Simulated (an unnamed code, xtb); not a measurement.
Final energies of CH6F2Si2 (drawn as F[SiH](F)C[SiH3]), multiplicity 1 in kcal/mol relative to the start "torsions set: F1-Si2-C4-Si5 = 180 deg, Si2-C4-Si5-H9 = 0 deg", each level at its own relaxed geometry (xtb for GFN2-xTB, else the unnamed code in def2-TZVP; the unnamed code runs restricted). Saddle points were followed down their imaginary modes. A star marks a level that ends at another structure (bonds, symmetry or shape) than PBE0. A few starts can't show that the lowest structure is among them.

The structure taken as zero, at PBE0/def2-TZVP:

```xyz
11

F      1.7610    -0.0247    -2.3131
Si     1.0919     0.5451    -0.9874
F      0.2887     1.8510    -1.4110
C     -0.0642    -0.6936    -0.2732
Si    -1.0562    -0.1247     1.2193
H      2.1798     0.9544    -0.0780
H      0.5249    -1.5717     0.0165
H     -0.7599    -1.0182    -1.0552
H     -0.1433     0.4218     2.2586
H     -2.0207     0.9321     0.8240
H     -1.8020    -1.2714     1.7996
```
Charge 0, spin multiplicity 1.

```tsv
start	ends at PBE0 as	GFN2-xTB	PBE	PBE0
torsions set: F1-Si2-C4-Si5 = -120 deg, Si2-C4-Si5-H9 = -60 deg	same bonds (C1); against the zero: nearly the same geometry	-0.6*	0.0	0.0
force-field geometry of the drawing	same bonds (Cs); against the zero: another conformation, F–Si–C–Si torsions 59° against 58/175°	-0.6	0.0	0.0
torsions set: F1-Si2-C4-Si5 = 180 deg, Si2-C4-Si5-H9 = 0 deg	same bonds (C1)	0.0	0.0	0.0
```

* torsions set: F1-Si2-C4-Si5 = -120 deg, Si2-C4-Si5-H9 = -60 deg, GFN2-xTB: same bonds (Cs); against PBE0: another conformation, F–Si–C–Si torsions 56° against 58/175°.
